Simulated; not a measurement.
Born–Oppenheimer molecular dynamics of BBrH4O (7 atoms, charge 0, multiplicity 1). It starts at the highest image of a converged band, a first-order saddle point between two minima.

Computed with an electronic-structure code, RKS PBE0/def2-SVP.

```
ensemble                      : NVE (velocity Verlet)
time step                     : 0.5 fs
steps asked                   : 200
starting velocities drawn for : 100 K
seed                          : 11063
```

Frames 0.5 fs apart, positions in Å, forces in eV/Å.

Velocities at 0 fs (Å/ps):

```
B -0.85 0.80 -2.32
O 0.03 -3.34 3.02
H -8.21 -6.62 -4.24
H -8.13 0.36 -6.99
H 11.97 -15.10 5.91
Br 0.24 0.84 -0.34
H -5.86 -0.48 9.46
```

```xyz
7
Properties=species:S:1:pos:R:3:forces:R:3 time_fs=0 energy_less_start_eV=0.000 T=100
B 0.032 0.017 0.186 0.01 0.00 -0.01
O -0.132 -0.073 1.642 0.00 -0.01 0.01
H -1.059 -0.203 1.885 0.00 0.00 0.00
H 1.150 -0.181 -0.199 0.00 0.00 0.00
H -0.952 -0.156 -0.487 -0.01 0.00 0.00
Br 0.162 2.435 0.514 0.00 0.00 0.01
H 0.048 1.217 1.599 0.00 0.02 -0.01
7
Properties=species:S:1:pos:R:3:forces:R:3 time_fs=0.5 energy_less_start_eV=0.001 T=98
B 0.031 0.018 0.185 0.08 0.02 0.13
O -0.132 -0.075 1.644 -0.16 0.03 0.00
H -1.063 -0.206 1.883 0.16 0.02 -0.03
H 1.146 -0.181 -0.203 0.07 0.00 0.00
H -0.946 -0.163 -0.484 -0.15 0.00 -0.08
Br 0.162 2.435 0.513 -0.01 -0.05 0.02
H 0.045 1.217 1.604 0.00 -0.01 -0.03
7
Properties=species:S:1:pos:R:3:forces:R:3 time_fs=1 energy_less_start_eV=0.005 T=93
B 0.031 0.018 0.184 0.15 0.04 0.26
O -0.132 -0.077 1.645 -0.29 0.07 -0.02
H -1.067 -0.209 1.881 0.30 0.04 -0.06
H 1.142 -0.181 -0.206 0.14 0.00 -0.01
H -0.940 -0.171 -0.481 -0.28 -0.01 -0.16
Br 0.162 2.435 0.513 -0.02 -0.09 0.04
H 0.042 1.216 1.609 0.01 -0.04 -0.06
7
Properties=species:S:1:pos:R:3:forces:R:3 time_fs=1.5 energy_less_start_eV=0.009 T=86
B 0.031 0.019 0.183 0.21 0.06 0.38
O -0.133 -0.078 1.647 -0.39 0.11 -0.05
H -1.070 -0.212 1.878 0.40 0.05 -0.07
H 1.138 -0.181 -0.210 0.20 0.00 -0.01
H -0.935 -0.178 -0.479 -0.39 -0.01 -0.22
Br 0.162 2.436 0.513 -0.03 -0.13 0.06
H 0.039 1.216 1.613 0.01 -0.07 -0.08
7
Properties=species:S:1:pos:R:3:forces:R:3 time_fs=2 energy_less_start_eV=0.014 T=79
B 0.030 0.019 0.182 0.26 0.07 0.48
O -0.133 -0.080 1.648 -0.44 0.15 -0.09
H -1.072 -0.215 1.876 0.45 0.05 -0.07
H 1.135 -0.181 -0.213 0.24 0.00 -0.01
H -0.931 -0.186 -0.477 -0.49 -0.01 -0.27
Br 0.163 2.436 0.513 -0.04 -0.17 0.07
H 0.036 1.216 1.617 0.01 -0.09 -0.11
7
Properties=species:S:1:pos:R:3:forces:R:3 time_fs=2.5 energy_less_start_eV=0.018 T=72
B 0.030 0.019 0.181 0.29 0.07 0.55
O -0.133 -0.082 1.650 -0.43 0.21 -0.14
H -1.073 -0.218 1.873 0.45 0.05 -0.06
H 1.133 -0.181 -0.217 0.28 0.00 -0.01
H -0.928 -0.194 -0.476 -0.55 0.00 -0.30
Br 0.163 2.437 0.513 -0.05 -0.21 0.09
H 0.033 1.215 1.621 0.02 -0.12 -0.13
7
Properties=species:S:1:pos:R:3:forces:R:3 time_fs=3 energy_less_start_eV=0.021 T=67
B 0.030 0.020 0.180 0.30 0.07 0.59
O -0.133 -0.083 1.651 -0.38 0.27 -0.21
H -1.073 -0.221 1.870 0.40 0.04 -0.03
H 1.131 -0.181 -0.221 0.30 0.00 0.00
H -0.927 -0.201 -0.475 -0.57 0.01 -0.30
Br 0.163 2.437 0.513 -0.07 -0.25 0.10
H 0.030 1.214 1.625 0.02 -0.14 -0.15
7
Properties=species:S:1:pos:R:3:forces:R:3 time_fs=3.5 energy_less_start_eV=0.023 T=65
B 0.030 0.020 0.179 0.29 0.06 0.59
O -0.133 -0.085 1.653 -0.27 0.33 -0.28
H -1.071 -0.224 1.867 0.30 0.03 0.00
H 1.130 -0.180 -0.224 0.30 0.01 0.01
H -0.927 -0.209 -0.475 -0.56 0.03 -0.28
Br 0.163 2.437 0.512 -0.08 -0.29 0.12
H 0.028 1.212 1.629 0.02 -0.16 -0.16
7
Properties=species:S:1:pos:R:3:forces:R:3 time_fs=4 energy_less_start_eV=0.024 T=63
B 0.030 0.021 0.179 0.26 0.04 0.56
O -0.134 -0.086 1.654 -0.13 0.40 -0.35
H -1.070 -0.226 1.864 0.16 0.01 0.04
H 1.129 -0.180 -0.228 0.28 0.02 0.03
H -0.928 -0.216 -0.476 -0.51 0.05 -0.24
Br 0.163 2.438 0.512 -0.09 -0.33 0.13
H 0.025 1.211 1.632 0.02 -0.18 -0.18
7
Properties=species:S:1:pos:R:3:forces:R:3 time_fs=4.5 energy_less_start_eV=0.025 T=62
B 0.030 0.021 0.179 0.21 0.01 0.51
O -0.134 -0.088 1.655 0.03 0.46 -0.42
H -1.067 -0.229 1.862 0.00 -0.02 0.09
H 1.129 -0.180 -0.231 0.26 0.03 0.05
H -0.930 -0.224 -0.478 -0.43 0.08 -0.18
Br 0.163 2.438 0.512 -0.10 -0.36 0.14
H 0.022 1.208 1.634 0.03 -0.20 -0.18
7
Properties=species:S:1:pos:R:3:forces:R:3 time_fs=5 energy_less_start_eV=0.026 T=60
B 0.030 0.022 0.178 0.16 -0.03 0.43
O -0.134 -0.089 1.657 0.18 0.53 -0.49
H -1.065 -0.232 1.859 -0.15 -0.04 0.13
H 1.130 -0.180 -0.234 0.21 0.04 0.08
H -0.933 -0.231 -0.480 -0.32 0.12 -0.10
Br 0.163 2.439 0.512 -0.10 -0.40 0.14
H 0.019 1.206 1.636 0.03 -0.22 -0.19
7
Properties=species:S:1:pos:R:3:forces:R:3 time_fs=5.5 energy_less_start_eV=0.028 T=58
B 0.030 0.022 0.178 0.10 -0.07 0.33
O -0.135 -0.090 1.658 0.32 0.58 -0.54
H -1.063 -0.234 1.857 -0.29 -0.07 0.17
H 1.132 -0.179 -0.238 0.16 0.05 0.10
H -0.938 -0.238 -0.482 -0.21 0.16 -0.02
Br 0.163 2.439 0.512 -0.11 -0.43 0.15
H 0.017 1.203 1.638 0.03 -0.23 -0.19
```

Of the whole run (100 fs, mean temperature of the second half 517 K): The conserved energy stayed within 0.28 meV per atom of its start (net change -0.11 meV per atom), so the integration is sound. The kinetic energy rose, since the run started high on the potential surface and went downhill. A run of 0.1 ps of so small a system gives no equilibrium averages. The orbitals stay closed-shell, which can raise the energy where a bond breaks towards radicals; this wasn't checked here.

The run took 3.8 min on 1 thread of AMD EPYC 9R45 96-Core Processor (Zen 5), with other jobs on the host, peak memory 0.17 GiB.
